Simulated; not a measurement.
Values are calculated unless marked as measured or tabulated.
Dispersion coefficients C6 (hartree bohr^6) between ground-configuration atoms and ions, from the Casimir-Polder integral (3/pi) of alpha_A(iw) alpha_B(iw). Code: a radial shooting solver on a logarithmic mesh with Libxc functionals. Model: scalar-relativistic Kohn-Sham, exchange-only LDA, spin-polarised, spherical densities, finite nucleus; open shells are filled with parallel spins first (spin-orbit coupling, left out, can overturn this in heavy ions); Fermi nuclear charge, rms radius of each element as measured or else 0.836 A^(1/3) + 0.57 fm. Response by self-consistent Sternheimer equations with the Hartree and adiabatic exchange-only LDA kernel, the relativistic mass of each level held fixed and spin-orbit coupling left out. For heavy and open-shell atoms this level of theory can miss by tens of per cent.

C6     Cr     Tc    Cm     Fe    Ta
Cr  599.9
Tc  806.1   1085
Cm   1152   1548  2214
Fe  583.9  785.8  1120  571.1
Ta  810.9   1093  1555  794.5  1107

Static polarisabilities (bohr^3): Cr ([Ar] 3d5 4s1) 71.47, Tc ([Kr] 4d5 5s2) 96.02, Cm ([Rn] 5f7 6d1 7s2) 144.9, Fe ([Ar] 3d6 4s2) 64.00, Ta ([Xe] 4f14 5d3 6s2) 86.74. The combination rule 2 Ca Cb / ((alpha_b/alpha_a) Ca + (alpha_a/alpha_b) Cb) gives 1544 for Cm-Ta, against 1555 from the integral.

Cost: 5 timed runs behind this took 0.94 to 4.5 s of wall time each (median 2.1 s), on one thread (processor not recorded).
